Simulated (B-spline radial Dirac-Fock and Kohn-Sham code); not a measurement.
## Scattering functions of Cf⁷⁷⁺

System: californium as Cf⁷⁷⁺, configuration [Ar] 3d3.

The run's input, task.json:

```json
{"items": [{
  "Z": 98,
  "q": 77,
  "cfg": [[1, 0, 2], [2, 0, 2], [2, 1, 6], [3, 0, 2], [3, 1, 6], [3, 2, 3]],
  "A": 251,
  "rrms": 5.8435,
  "do": ["scatter"],
  "s": [0.0, 0.09, 0.11, 0.14, 0.17, 0.21, 0.25, 0.31, 0.37, 0.46, 0.55, 0.68, 0.82, 1.0, 1.22, 1.49, 1.81, 2.2, 2.69, 3.27, 3.98, 4.85, 5.91],
  "pz": [0, 0.1, 0.2, 0.3, 0.4, 0.5, 0.6, 0.8, 1.0, 1.2, 1.4, 1.6, 1.8, 2.0, 2.5, 3.0, 4.0, 5.0, 7.0, 10.0, 15.0, 20.0, 30.0, 40.0, 60.0, 100.0],
  "hv_scatter": [2000, 8047.8, 10000, 20000, 30000, 50000, 200000, 500000]
}]}
```

Command: `python xray_run.py task.json out`

Calculated with an atomic code on a B-spline grid, using relativistic Hartree-Fock (Dirac-Fock) wave functions, averaged over the configuration. f₀ is the Fourier transform of the spherical electron density, S the Waller-Hartree incoherent function, and s = sin θ/λ.

```tsv
s (Å⁻¹)	f₀	S
0	21.000	0.000
0.09	20.986	0.014
0.11	20.980	0.021
0.14	20.967	0.033
0.17	20.951	0.049
0.21	20.926	0.075
0.25	20.895	0.106
0.31	20.838	0.162
0.37	20.770	0.230
0.46	20.646	0.354
0.55	20.497	0.501
0.68	20.238	0.756
0.82	19.906	1.079
1	19.404	1.561
1.22	18.691	2.231
1.49	17.697	3.141
1.81	16.404	4.284
2.2	14.757	5.686
2.69	12.741	7.349
3.27	10.632	9.084
3.98	8.628	10.833
4.85	7.007	12.490
5.91	5.860	13.989
```

f₀ starts at the number of electrons, 21, and has fallen to half at s ≈ 3.32 Å⁻¹. The sum of ⟨r²⟩ over the electrons is 0.2297 bohr².
